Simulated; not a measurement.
Values are calculated unless marked as measured or tabulated.
The zirconium ion Zr3+, 37 electrons, occupied as [Kr] 4d0.5 4f0.5 (fractional occupations, a model configuration). Code: a radial shooting solver on a logarithmic mesh with Libxc functionals. Model: Dirac Kohn-Sham, BLYP, spin-unpolarised, spherical densities, finite nucleus; open shells fill j = l - 1/2 first; Fermi nuclear charge, rms radius 4.2694 fm.

Normalised radial functions P(r) = r R(r) (large component), r in bohr:

```
   r/bohr * 4p1/2, o 4d3/2, + 4d5/2 (the largest magnitude, 0.987, reaches the edge; | marks zero, & curves that meet)
  0.00303                             &
 0.004074                             &
 0.005477                             &
 0.007364                             &
 0.009901                             &*
  0.01331                             &*
  0.01775                             & *
  0.02387                             &  *
  0.03209                             &   *
  0.04315                             |&    *
  0.05801                             |&      *
  0.07799                             | &      *
    0.104                             |  +o   *
   0.1399                             |   * &
    0.188                          *  |       &
   0.2528                  *          |         &
   0.3399               *             |         &
    0.457                     *       |     &
   0.6095                           o+|    *
   0.8195                  &          |                   *
    1.102          &                  |                          *
    1.481       &                     |                      *
    1.991          &                  |             *
    2.656                +o           |    *
    3.571                       &     |*
    4.801                           & *
    6.455                             &
    8.679                             &
    11.67                             &
```

4p1/2: eigenvalue -63.129 eV, 2 radial nodes at r = 0.167, 0.555 bohr, <r> = 1.31 bohr, 90 % of the charge inside 1.94 bohr. 4d3/2: eigenvalue -30.583 eV, 1 radial node at r = 0.575 bohr, <r> = 1.80 bohr, 90 % of the charge inside 2.76 bohr. 4d5/2 (empty): eigenvalue -30.386 eV, 1 radial node at r = 0.579 bohr, <r> = 1.81 bohr, 90 % of the charge inside 2.78 bohr.

Run time: the calculation behind this took 0.11 s of wall time on one thread (processor not recorded).
